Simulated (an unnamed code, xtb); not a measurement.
## Relative energy of two structures of C2HLiN+

Structure a: a singlet given by its coordinates. Structure b: a singlet given by its coordinates. Both are isolated ions in the gas phase, relaxed with PBE0-D3(BJ)/pcseg-1.

a (Å):

```yaml
atoms:
  - { symbol: C, position_ang: [0.3054, 0.1972, 0.7068] }
  - { symbol: C, position_ang: [0.8269, 0.8719, -0.3640] }
  - { symbol: Li, position_ang: [-1.8269, -0.0075, 1.0517] }
  - { symbol: N, position_ang: [1.1699, 1.4725, -1.3161] }
  - { symbol: H, position_ang: [1.1021, -0.2146, 1.3491] }
```

Close contacts (Å): C1–C2 1.37, C1–Li3 2.17, C2–N4 1.18, C1–H5 1.10.

b (Å):

```
atom    x (Å)   y (Å)    z (Å)
   C   0.3008  1.2532  -0.7374
   C   1.5610  1.2341  -1.2780
  Li  -1.6145  1.8245  -0.1132
   N   1.1222  0.1570  -0.6952
   H   2.4489  1.5946  -1.7950
```

Close contacts (Å): C1–C2 1.37, C1–Li3 2.09, C1–N4 1.37, C2–N4 1.30, C2–H5 1.09.

Energies in hartree; the thermal terms are from PBE0-D3(BJ)/pcseg-1 harmonic frequencies (ideal gas, rigid rotor, one conformer each, 298.15 K, 1 atm) and include the zero-point energy:

```
                                a           b
E, CCSD(T)/def2-TZVPP  −138.485945  −138.509594
    zero-point energy     0.021677     0.023525
         H(298 K) − E     0.027260     0.028744
         G(298 K) − E    −0.004557    −0.002141
```

**Question.** Work out ΔE, ΔE₀, ΔH and ΔG for a → b in kJ/mol (1 Eh = 2625.50 kJ/mol) and the equilibrium ratio [b]/[a].

**Answer.** 1. ΔE = −138.509594 − (−138.485945) = −0.023649 Eh = −62.09 kJ/mol.
2. ΔE₀ = ΔE + ΔZPE = −0.023649 + (+0.001848) Eh = −57.24 kJ/mol.
3. ΔH = ΔE + (+0.001484) Eh = −58.19 kJ/mol.
4. ΔG = ΔE + (+0.002416) Eh = −55.75 kJ/mol, so ΔS = (ΔH − ΔG)/T = −8.2 J/(mol K).
5. kT = 0.9442 mEh, so K = [b]/[a] = exp(−ΔG/kT) = exp(+22.49) ≈ 5.8 × 10^9.

Structure b is favoured at this temperature. An error of 4 kJ/mol in ΔG would change K by a factor of 5. Large T1 diagnostics make the coupled-cluster value less sure. Mirror images and further conformers aren't counted.

Other levels gave ΔE = −76.2 (GFN2-xTB); −50.5 (HF/STO-3G, GFN2-xTB geometries); −64.6 (r2SCAN-D4/def2-SVP, GFN2-xTB geometries); −78.2 (PBE0-D3(BJ)/pcseg-1); −80.2 (HF/def2-TZVPP); −77.3 (MP2/def2-TZVPP) kJ/mol. The correlated steps freeze 3 core orbitals; the last core shell of Li is correlated, in a basis made for valence electrons. Programs: unnamed code, xtb 6.7.1.

Wall times with 5 atoms in the input: unnamed code (10 runs), 0.08 to 20 s each. They ran on one thread of Intel Xeon 6975P-C (Granite Rapids). The hosts were shared with other jobs. The unnamed code was a development build.
